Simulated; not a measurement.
Consider the redistribution: `C[CH2][Ga]([Cl])[Cl]` + `[CH3][AlH][BH]O` → `[OH][Ga]([Cl])[Cl]` + `CC[BH][AlH][CH3]`.

Computed with an electronic-structure code on PBE0-D4/def2-TZVP structures; ΔE is electronic, products minus reactants. CCSD(T)/CBS is the MP2 limit (def2-TZVPP, def2-QZVPP) plus CCSD(T) − MP2 in def2-TZVPP, frozen cores. DFT in def2-TZVPP. For Ga outer-core shells are correlated without core-valence functions, which leaves a few kJ/mol of doubt a bond. Scalar relativity is left out up to krypton. Each species was taken in one conformer, which may not be the lowest.

```tsv
level	ΔE (kJ/mol)
PBE-D4	86.7
ωB97X-V	80.2
B2PLYP	82.0
HF/def2-TZVPP	71.8
MP2/def2-TZVPP	79.6
SCS-MP2/def2-QZVPP	79.9
MP2/CBS(def2)	84.5
CCSD/CBS(def2)	83.3
```

(1) What does CCSD(T)/CBS give? (Estimate.)

Largest T1 diagnostic among the species: 0.013.

Results:

(1) The calculation gave: +84.8 kJ/mol. The listed levels differ from it by 1.9, -4.6, -2.8, -13.0, -5.2, -4.9, -0.3, -1.5 kJ/mol.

In def2-TZVPP, CCSD(T) changes the Hartree–Fock value by +8.1 kJ/mol (the triples alone add +1.4 kJ/mol) and MP2 changes it by +7.8 kJ/mol.

CCSD(T)/CBS has its own doubt, a few kJ/mol and more with outer-core shells, so smaller differences from it don't rank the levels.

Wall-clock times of runs on species here (5 to 15 atoms): PBE-D4/def2-TZVPP single point (4 runs), 3.3 to 4.5 s each; CCSD(T)/def2-TZVPP single point (4 runs), 85 s to 19 min each. They ran on 2 to 4 threads of Arm Neoverse V1 (where recorded). Some hosts were shared, so the times are rough. The program was a development build.
